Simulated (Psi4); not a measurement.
diethyl sulfide (C₄H₁₀S), singlet, geometry from GFN2-xTB, with bond 14-5 at 1.6 times its length; SVWN/def2-SV(P) (Psi4).

Input for Psi4:
```
memory 2 GB

molecule mol {
0 1
  C     2.560674   -0.007758   -0.238388
  C     1.106354    0.249564   -0.581266
  S     0.038049   -0.224781    0.829016
  C    -1.553893    0.475589    0.276743
  C    -2.192962   -0.315920   -0.848776
  H     2.850209    0.567661    0.637580
  H     3.196552    0.277998   -1.074003
  H     2.716776   -1.061996   -0.022780
  H     0.930353    1.308383   -0.777189
  H     0.803100   -0.338536   -1.448012
  H    -1.375110    1.512437   -0.011201
  H    -2.182656    0.457998    1.166380
  H    -2.314895   -1.355578   -0.554183
  H    -1.215668   -0.256773   -2.287668
  H    -3.171995    0.098226   -1.082633
}

set basis def2-sv(p)
set reference rks
set ints_tolerance 1e-8

energy('svwn')
print_variables()
```

Question: Predict the main parts of the log of this Psi4 run.

Answer: 
```
   => Loading Basis Set <=

    Name: DEF2-SV(P)
    Role: ORBITAL
    Keyword: BASIS

         ---------------------------------------------------------
                                   SCF
               by Justin Turney, Rob Parrish, Andy Simmonett
                          and Daniel G. A. Smith
                              RKS Reference
         ---------------------------------------------------------

  ==> Geometry <==

    Molecular point group: c1
    Full point group: C1

    Geometry (in Angstrom), charge = 0, multiplicity = 1:

       Center              X                  Y                   Z               Mass
    ------------   -----------------  -----------------  -----------------  -----------------
         C            2.555153761461     0.005009608500    -0.286236025819    12.000000000000
         C            1.100833761461     0.262331608500    -0.629114025819    12.000000000000
         S            0.032528761461    -0.212013391500     0.781167974181    31.972071174400
         C           -1.559413238539     0.488356608500     0.228894974181    12.000000000000
         C           -2.198482238539    -0.303152391500    -0.896624025819    12.000000000000
         H            2.844688761461     0.580428608500     0.589731974181     1.007825032230
         H            3.191031761461     0.290765608500    -1.121851025819     1.007825032230
         H            2.711255761461    -1.049228391500    -0.070628025819     1.007825032230
         H            0.924832761461     1.321150608500    -0.825037025819     1.007825032230
         H            0.797579761461    -0.325768391500    -1.495860025819     1.007825032230
         H           -1.380630238539     1.525204608500    -0.059049025819     1.007825032230
         H           -2.188176238539     0.470765608500     1.118531974181     1.007825032230
         H           -2.320415238539    -1.342810391500    -0.602031025819     1.007825032230
         H           -1.221188238539    -0.244005391500    -2.335516025819     1.007825032230
         H           -3.177515238539     0.110993608500    -1.130481025819     1.007825032230

  Running in c1 symmetry.

  Rotational constants: A =      0.27000  B =      0.06869  C =      0.06023 [cm^-1]
  Rotational constants: A =   8094.50910  B =   2059.32596  C =   1805.62246 [MHz]
  Nuclear repulsion =  234.383640529957177

  Charge       = 0
  Multiplicity = 1
  Electrons    = 50
  Nalpha       = 25
  Nbeta        = 25

  ==> Algorithm <==

  SCF Algorithm Type is DF.
  DIIS enabled.
  MOM disabled.
  Fractional occupation disabled.
  Guess Type is SAD.
  Energy threshold   = 1.00e-06
  Density threshold  = 1.00e-06
  Integral threshold = 1.00e-08

  ==> Primary Basis <==

  Basis Set: DEF2-SV(P)
    Blend: DEF2-SV(P)
    Number of shells: 52
    Number of basis functions: 94
    Number of Cartesian functions: 99
    Spherical Harmonics?: true
    Max angular momentum: 2

  ==> DFT Potential <==

   => LibXC <=

    Version 7.1.2
    S. Lehtola, C. Steigemann, M. J. T. Oliveira, and M. A. L. Marques,  SoftwareX 7, 1–5 (2018) (10.1016/j.softx.2017.11.002)

   => Composite Functional: SVWN <=

    Slater exchange
    Vosko, Wilk & Nusair (VWN5_RPA)
    P. A. M. Dirac,  Math. Proc. Cambridge Philos. Soc. 26, 376 (1930) (10.1017/S0305004100016108)
    F. Bloch,  Z. Phys. 57, 545 (1929) (10.1007/BF01340281)
    S. H. Vosko, L. Wilk, and M. Nusair,  Can. J. Phys. 58, 1200 (1980) (10.1139/p80-159)

    Deriv               =              1
    GGA                 =          FALSE
    Meta                =          FALSE

    Exchange Hybrid     =          FALSE
    MP2 Hybrid          =          FALSE

   => Exchange Functionals <=

    1.0000         XC_LDA_X

   => Correlation Functionals <=

    1.0000   XC_LDA_C_VWN_RPA

   => LibXC Density Thresholds  <==

    XC_LDA_C_VWN_RPA:  1.00E-15
    XC_LDA_X:  1.00E-15

   => Molecular Quadrature <=

    Radial Scheme          =       TREUTLER
    Pruning Scheme         =           NONE
    Nuclear Scheme         =       TREUTLER

    Blocking Scheme        =         OCTREE
    BS radius alpha        =              1
    Pruning alpha          =              1
    Radial Points          =             75
    Spherical Points       =            302
    Total Points           =         318525
    Total Blocks           =           2446
    Max Points             =            256
    Max Functions          =             92
    Weights Tolerance      =       1.00E-15

   => Loading Basis Set <=

    Name: (DEF2-SV(P) AUX)
    Role: JKFIT
    Keyword: DF_BASIS_SCF

  ==> Integral Setup <==

  SCF_SUBTYPE=INCORE selected. In-core MEM_DF algorithm will be used.
  Using in-core AOs.

  ==> MemDFJK: Density-Fitted J/K Matrices <==

    J tasked:                   Yes
    K tasked:                    No
    wK tasked:                   No
    Algorithm:                 Core
    Schwarz Cutoff:           1E-08
    Mask sparsity (%):       6.1566
    Fitting Condition:        1E-10

   => Auxiliary Basis Set <=

  Basis Set: (DEF2-SV(P) AUX)
    Blend: DEF2-UNIVERSAL-JKFIT
    Number of shells: 198
    Number of basis functions: 608
    Number of Cartesian functions: 711
    Spherical Harmonics?: true
    Max angular momentum: 4

  Minimum eigenvalue in the overlap matrix is 3.2084272180E-03.
  Reciprocal condition number of the overlap matrix is 5.4589670165E-04.
    Using symmetric orthogonalization.

  ==> Pre-Iterations <==

  SCF Guess: Superposition of Atomic Densities via on-the-fly atomic UHF (no occupation information).

   -------------------------
    Irrep   Nso     Nmo
   -------------------------
     A         94      94
   -------------------------
    Total      94      94
   -------------------------

  ==> Iterations <==

                           Total Energy        Delta E     RMS |[F,P]|

   @DF-RKS iter SAD:  -553.83326903990223   -5.53833e+02   0.00000e+00
   @DF-RKS iter   1:  -553.50323546769232    3.30034e-01   1.31822e-02 DIIS/ADIIS
   @DF-RKS iter   2:  -551.99430255264156    1.50893e+00   1.99536e-02 DIIS/ADIIS
   @DF-RKS iter   3:  -554.36342412290492   -2.36912e+00   1.72718e-03 DIIS/ADIIS
   @DF-RKS iter   4:  -554.36560340942901   -2.17929e-03   1.63279e-03 DIIS/ADIIS
   @DF-RKS iter   5:  -554.37850873639377   -1.29053e-02   3.05892e-04 DIIS/ADIIS
   @DF-RKS iter   6:  -554.37887611220935   -3.67376e-04   1.33915e-04 DIIS/ADIIS
   @DF-RKS iter   7:  -554.37897355327993   -9.74411e-05   3.41063e-05 DIIS
   @DF-RKS iter   8:  -554.37897888463237   -5.33135e-06   1.37869e-05 DIIS
   @DF-RKS iter   9:  -554.37897976493434   -8.80302e-07   2.73999e-06 DIIS
   @DF-RKS iter  10:  -554.37897979880813   -3.38738e-08   9.44424e-07 DIIS
  Energy and wave function converged.

  ==> Post-Iterations <==

   Electrons on quadrature grid:
      Ntotal   =   49.9999964909 ; deviation = -3.509e-06

    Orbital Energies [Eh]
    ---------------------

    Doubly Occupied:

[...]
      25A     -0.197920

    Virtual:

[...]
    Final Occupation by Irrep:
              A
    DOCC [    25 ]
    NA   [    25 ]
    NB   [    25 ]

  @DF-RKS Final Energy:  -554.37897979880813

   => Energetics <=

    Nuclear Repulsion Energy =            234.3836405299571766
    One-Electron Energy =               -1226.5300470291472266
    Two-Electron Energy =                 486.7658268218987132
    DFT Exchange-Correlation Energy =     -48.9984001215167382
    Empirical Dispersion Energy =           0.0000000000000000
    VV10 Nonlocal Energy =                  0.0000000000000000
    Total Energy =                       -554.3789797988081318

Computation Completed

Properties will be evaluated at   0.000000,   0.000000,   0.000000 [a0]

Properties computed using the SCF density matrix

 Multipole Moments:

 ------------------------------------------------------------------------------------
     Multipole            Electronic (a.u.)      Nuclear  (a.u.)        Total (a.u.)
 ------------------------------------------------------------------------------------

 L = 1.  Multiply by 2.5417464519 to convert [e a0] to [Debye]
 Dipole X            :         -0.3555323            0.1709750           -0.1845573
 Dipole Y            :         -0.9284605            1.2482670            0.3198064
 Dipole Z            :          5.2601475           -5.5406322           -0.2804847
 Magnitude           :                                                    0.4636909

 ------------------------------------------------------------------------------------

  Variable Map:
  ----------------------------------------------------------------------------
[...]
  Array Variable Map:
  ----------------------------------------------------------------------------
[...]
[...]
```
